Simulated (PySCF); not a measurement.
Compound: C₅H₆O₂.
Cartesian coordinates in Å at the PBE0-D3(BJ)/def2-SVP level; atoms count from 1:
```
atom  x, y, z in Å
O1    -2.2408    0.1340   -0.5793
C2    -1.5893   -0.3323    0.5734
C3    -0.1098   -0.2006    0.5051
C4     0.9306   -1.0831    0.4745
C5     2.1211   -0.2972    0.3609
C6     1.7094    1.0002    0.3247
O7     0.3645    1.0673    0.4167
H8    -1.9575    1.0441   -0.7193
H9    -1.9588    0.1828    1.4840
H10   -1.8363   -1.3976    0.6853
H11    0.8536   -2.1671    0.5224
H12    3.1479   -0.6524    0.3089
H13    2.2345    1.9481    0.2409
```

Method used: core-valence-separated Tamm–Dancoff BHandHLYP/aug-pcX-1 (pcseg-1 on H) in PySCF, non-relativistic, gas phase, PBE0-D3(BJ)/def2-SVP geometry. BHandHLYP without relativity tends to put these K edges a few eV too low, so spacings mean more than positions.

The lowest roots of each edge with f over 0.003 (five at most, numbered afresh; weaker and dark ones are left out), with transition dipoles (au) in the frame of the coordinates:

```csv
root,edge,E (eV),f,μx,μy,μz
1,C,283.64,0.0155,0.0038,0.0023,0.0470
2,C,283.67,0.0947,0.0062,0.0055,0.1164
3,C,284.36,0.0475,-0.0038,-0.0031,-0.0825
4,C,284.38,0.0789,-0.0078,-0.0051,-0.1060
5,C,285.90,0.0126,0.0422,-0.0036,-0.0015
6,O,532.36,0.0170,-0.0166,-0.0318,-0.0044
7,O,532.88,0.0315,-0.0041,-0.0027,-0.0489
8,O,533.42,0.0315,-0.0170,0.0295,-0.0354
9,O,534.35,0.0036,-0.0092,-0.0111,-0.0081
10,O,534.93,0.0039,0.0146,0.0031,-0.0087
```

Task: Molecules are fixed in this frame and the field points along x. What effective strengths 3 f cos²θ do the roots have (θ between field and μ)?

Result: root 1 (C5): 0.000, root 2 (C4): 0.001, root 3 (C3): 0.000, root 4 (C6): 0.001, root 5 (C5): 0.037, root 6 (O1): 0.011, root 7 (O7): 0.001, root 8 (O1): 0.011, root 9 (O1): 0.003, root 10 (O1): 0.008. Root 5 is the strongest. Averaged over all orientations cos²θ is 1/3, which gives f back.

The run took about 60 s of CPU time (one thread, shared machine).

One conformer stands for the species.
